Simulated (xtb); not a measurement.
HS, charge -1, singlet, from a rough starting geometry (a state made from the parent by changing its charge); GFN2-xTB in xtb.

Here is a job for xtb.
```
$ xtb mol.xyz --gfn 2 --chrg -1 --opt vtight --json

# file mol.xyz
2

S      0.00933987    -0.05682675    -0.63085588
H     -0.08023604     0.03337134     0.68088751
```

Task: Predict the main parts of the log of this xtb run.

Result: 
```
   ID    Z sym.   atoms
    1   16 S      1
    2    1 H      2

           -------------------------------------------------
          |                Calculation Setup                |
           -------------------------------------------------

           -------------------------------------------------
          |                 G F N 2 - x T B                 |
           -------------------------------------------------

          ...................................................
          :                      SETUP                      :
          :.................................................:
          :  # basis functions                  11          :
          :  # atomic orbitals                  10          :
          :  # shells                            4          :
          :  # electrons                         8          :
          :  max. iterations                   250          :
          :  Hamiltonian                  GFN2-xTB          :
          :  restarted?                      false          :
          :  GBSA solvation                  false          :
          :  PC potential                    false          :
          :  electronic temp.          300.0000000     K    :
          :  accuracy                    1.0000000          :
          :  -> integral cutoff          0.2500000E+02      :
          :  -> integral neglect         0.1000000E-07      :
          :  -> SCF convergence          0.1000000E-05 Eh   :
          :  -> wf. convergence          0.1000000E-03 e    :
          :  Broyden damping             0.4000000          :
          :  net charge                         -1          :
          :  unpaired electrons                  0          :
          ...................................................

 iter      E             dE          RMSdq      gap      omega  full diag
   1     -3.9583727 -0.395837E+01  0.798E+00    6.14       0.0  T
   2     -3.9599956 -0.162293E-02  0.446E+00    5.74       1.0  T
   3     -3.9604463 -0.450654E-03  0.376E-01    5.26       1.0  T
   4     -3.9604786 -0.323158E-04  0.191E-01    5.30       1.0  T
   5     -3.9604791 -0.502530E-06  0.107E-01    5.29       1.0  T
   6     -3.9604804 -0.128320E-05  0.311E-02    5.29       2.3  T
   7     -3.9604805 -0.127059E-06  0.224E-03    5.30      31.5  T
   8     -3.9604805 -0.598016E-09  0.715E-04    5.30      98.9  T
   9     -3.9604805 -0.967630E-10  0.491E-06    5.30   14399.4  T

[...]
         :: total energy              -3.949902598444 Eh    ::
 * total energy  :    -3.9499026 Eh     change        0.8881784E-15 Eh
 * total energy  :    -3.9500066 Eh     change       -0.1040302E-03 Eh
 * total energy  :    -3.9500386 Eh     change       -0.3193279E-04 Eh
 * total energy  :    -3.9500386 Eh     change       -0.8659867E-07 Eh
   *** GEOMETRY OPTIMIZATION CONVERGED AFTER 4 ITERATIONS ***
         :: total energy              -3.950038648017 Eh    ::
[...]
         4        2.0000           -0.0811018              -2.2069 (HOMO)
         5                          0.1089084               2.9635 (LUMO)
         6                          0.2486817               6.7670
         7                          0.2486817               6.7670
         8                          0.2677686               7.2864
         9                          0.2677686               7.2864
        10                          0.6977255              18.9861
      -------------------------------------------------------------
                  HL-Gap            0.1900102 Eh            5.1704 eV
             Fermi-level            0.0139033 Eh            0.3783 eV

     #   Z          covCN         q      C6AA      α(0)
     1  16 S        0.922    -1.046   191.100    23.382
     2   1 H        0.922     0.046     2.372     2.409

 Mol. C6AA /au·bohr⁶  :        235.972048
 Mol. C8AA /au·bohr⁸  :      10425.161405
 Mol. α(0) /au        :         25.790631

Wiberg/Mayer (AO) data.
largest (>0.10) Wiberg bond orders for each atom

 ---------------------------------------------------------------------------
     #   Z sym  total        # sym  WBO       # sym  WBO       # sym  WBO
 ---------------------------------------------------------------------------
     1  16 S    0.998 --     2 H    0.998
     2   1 H    0.998 --     1 S    0.998
 ---------------------------------------------------------------------------

Topologies differ in total number of bonds
Writing topology from bond orders to xtbtopo.mol

molecular dipole:
                 x           y           z       tot (Debye)
 q only:       -0.027       0.117       1.325
   full:       -0.040       0.130       1.516       3.867
molecular quadrupole (traceless):
                xx          xy          yy          xz          yz          zz
 q only:        0.733       0.003       0.714       0.022      -0.200      -1.448
  q+dip:        0.838       0.003       0.815       0.025      -0.229      -1.653
   full:        0.396      -0.003       0.373      -0.066      -0.137      -0.769

optimized geometry written to: xtbopt.xyz

           -------------------------------------------------
          | TOTAL ENERGY               -3.950038648017 Eh   |
          | GRADIENT NORM               0.000137901833 Eh/α |
          | HOMO-LUMO GAP               5.170441381446 eV   |
           -------------------------------------------------

normal termination of xtb
```
